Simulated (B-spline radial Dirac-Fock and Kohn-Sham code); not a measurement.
**Auger decay of the M5 hole in Rf²⁺**

System: rutherfordium as Rf²⁺, 1s2 2s2 2p6 3s2 3p6 3d10 4s2 4p6 4d10 4f14 5s2 5p6 5d10 5f14 6s2 6p6 7s2 (predicted ground configuration).

Model: independent-particle rates on relativistic LDA orbitals of the hole state (multipoles up to L = 3, Coulomb Auger matrix elements, transition energies from Dirac-Fock). Program: a B-spline atomic structure program. Kinetic energies are configuration averages from the vacuum level; the two-hole energies are estimated from single-hole states.

```tsv
transition	kinetic energy (eV)	width (meV)	share (%)
M5-N1N5	1518.8	142	2.9
M5-N2N5	1733.7	141	2.9
M5-N1N7	1983.2	91.0	1.9
M5-N3N5	2213.5	192	4.0
M5-N4N5	2545.9	281	5.8
M5-N5N5	2629.2	304	6.3
M5-N4N7	3012.0	175	3.6
M5-N5N6	3072.1	276	5.7
M5-N5N7	3097.7	448	9.3
M5-N6N7	3537.3	819	17.0
M5-N7N7	3561.5	555	11.5
M5-N5O5	3633.1	108	2.2
M5-N7O5	4100.5	73.9	1.5
M5-N6O7	4239.6	78.7	1.6
M5-N7O6	4259.1	99.8	2.1
M5-N7O7	4262.6	122	2.5
```

The listed channels hold 81 % of the non-radiative rate. Summed by principal shells, of 4.83 eV in all: MNN 75.7 %, MNO 21.8 %, MOO 1.6 %, MNP 0.7 %.

Values without a named source are computed, but for edge energies of neutral atoms, which are taken from tables.
